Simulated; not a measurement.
Reactions of `[OH][Sn][Cl]`.

Calculated with an electronic-structure code (gas phase, PBE0-D4/def2-TZVP geometries, no zero-point term in ΔE). CBS: MP2 limit from def2 TZ/QZ plus the TZ coupled-cluster correction, frozen cores. This one scheme is used for every species, atoms too. Functionals use def2-TZVPP. Open shells (•) are unrestricted, without spin–orbit coupling. Spin–orbit coupling would lower the free atoms: a little for Cl, O; strongly for Sn. def2 core potentials past Kr. Bonds to Br, Ge, Sn are less sure, by a few kJ/mol each and by 10 to 20 or more in all where they break to atoms, as the def2 sets lack core-valence functions. Scalar relativity is left out up to krypton. One conformer a species, not always the lowest.

```csv
reaction,CCSD(T)/CBS(def2) (kJ/mol)
`[OH][Sn][Cl]` + `[CH3][Ge]([F])([F])[Br]` → `[Cl][Sn][Br]` + `[CH3][Ge]([OH])([F])[F]`,-50
`[OH][Sn][Cl]` + CH₃SH → `C[S][Sn][Cl]` + H₂O,-39
`[OH][Sn][Cl]` + HCl → `[Cl][Sn][Cl]` + H₂O,-69
`[OH][Sn][Cl]` + H₂S → `[SH][Sn][Cl]` + H₂O,?
`[OH][Sn][Cl]` + `FC([SiH3])S` → `[SH][Sn][Cl]` + `OC(F)[SiH3]`,?
`[OH][Sn][Cl]` + CH₃SH → `C[S][Sn][OH]` + HCl,37
`[OH][Sn][Cl]` + H–F → `[F][Sn][Cl]` + H₂O,-39
`[OH][Sn][Cl]` + HBr → `[OH][Sn][Br]` + HCl,-14
`[OH][Sn][Cl]` + `CNC` → `C[N](C)[Sn][Cl]` + H₂O,?
`[OH][Sn][Cl]` → Cl• + H• + O• + Sn•,1256
```

**Question.** Fill in the missing values. (Best estimate.)

**Answer.** The calculation gave: `[OH][Sn][Cl]` + H₂S → `[SH][Sn][Cl]` + H₂O: -37.6 kJ/mol; `[OH][Sn][Cl]` + `FC([SiH3])S` → `[SH][Sn][Cl]` + `OC(F)[SiH3]`: -16.3 kJ/mol; `[OH][Sn][Cl]` + `CNC` → `C[N](C)[Sn][Cl]` + H₂O: +2.4 kJ/mol.

Largest T1 diagnostic: 0.017, for `C[N](C)[Sn][Cl]`.

Wall times of runs on species here (2 to 11 atoms): PBE0-D4/def2-TZVPP single point (20 runs), 0.15 to 7.5 s each; PBE0-D4/def2-TZVP vibrational analysis (19 runs), 0.8 s to 4.7 min each. They ran on 2 to 4 threads of various AMD EPYC, Arm Neoverse and Intel Xeon processors (where recorded). Some hosts were shared with other jobs. The program was a development build.
